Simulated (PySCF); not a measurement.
Al(Cl)(OH)2(OH2) (AlClH4O3), SMILES O.[OH][Al]([OH])[Cl] (of its parts, which are bonded in the computed structure), neutral, multiplicity 1.

Coordinates come from a B3LYP-D3(BJ)/def2-SVP optimisation. The structure was generated by enumeration; whether it is a known compound was not checked. Other conformers were not sampled.

All values below come from B3LYP/def2-TZVP in PySCF.

**Question.** Estimate the frontier levels, gap, dipole moment and polarisability. (Estimate from the structure and the level; the computed values follow.)

**Answer.** 
| Quantity | Result |
|---|---|
| highest occupied level | -8.00 eV |
| lowest empty level | -0.61 eV |
| orbital gap | 7.39 eV |
| dipole moment | 2.83 D |
| quadrupole, principal values (traceless, Buckingham form, about the centre of nuclear charge) | -12.89, 2.57, 10.33 D·Å |
| mean static polarisability | 47.0 bohr³ (6.96 Å³) |
| polarisability, principal values | 42.1, 46.3, 52.5 bohr³ |
